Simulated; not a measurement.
Values are calculated unless marked as measured or tabulated.
The iridium ion Ir32+, configuration [Kr] 4d9.

Code: a radial shooting solver on a logarithmic mesh with Libxc functionals. Model: Dirac Kohn-Sham, exchange-only PBE, spin-unpolarised, spherical densities, finite nucleus; open shells fill j = l - 1/2 first; Fermi nuclear charge, rms radius 5.4032 fm.

Energy parts (hartree):
| part | energy |
|---|---|
| total | -17320.8378 |
| kinetic | 19807.8987 |
| electron-nucleus | -41381.5195 |
| Hartree | 4549.9161 |
| exchange | -297.1331 |

Orbitals (lengths in bohr, moments of r in powers of bohr; r(90%) holds 90 % of the orbital's charge):
| orbital | occ. | eigenvalue (hartree) | r(90%) |
|---|---|---|---|
| 1s1/2 | 2 | -2836.740 | 0.0318 |
| 2s1/2 | 2 | -532.8073 | 0.114 |
| 2p1/2 | 2 | -512.3215 | 0.100 |
| 2p3/2 | 4 | -452.5576 | 0.111 |
| 3s1/2 | 2 | -158.7357 | 0.278 |
| 3p1/2 | 2 | -149.6169 | 0.270 |
| 3p3/2 | 4 | -136.3844 | 0.290 |
| 3d3/2 | 4 | -121.1997 | 0.263 |
| 3d5/2 | 6 | -118.3440 | 0.269 |
| 4s1/2 | 2 | -64.73151 | 0.563 |
| 4p1/2 | 2 | -60.81588 | 0.567 |
| 4p3/2 | 4 | -57.01782 | 0.601 |
| 4d3/2 | 4 | -50.63078 | 0.604 |
| 4d5/2 | 5 | -49.84582 | 0.613 |
| 5s1/2 | 0 | -34.50295 | 0.991 |
| 5p1/2 | 0 | -32.73593 | 1.01 |
| 5p3/2 | 0 | -31.29618 | 1.06 |

The highest occupied level is 4d5/2 at -1356.4 eV. For comparison, the ionisation energy in NIST's Atomic Spectra Database is 1381 eV (theoretical). In exact Kohn-Sham theory the highest level is minus the ionisation energy, but local and semilocal functionals leave it too shallow, through self-interaction and a potential that decays too fast; potentials with the right tail come closer.

Beside tabulated values, note that spin-unpolarised runs miss the spin-polarisation part of the exchange energy of open shells.

Time and hardware: the calculation behind this took 0.09 s of wall time on one thread (processor not recorded).
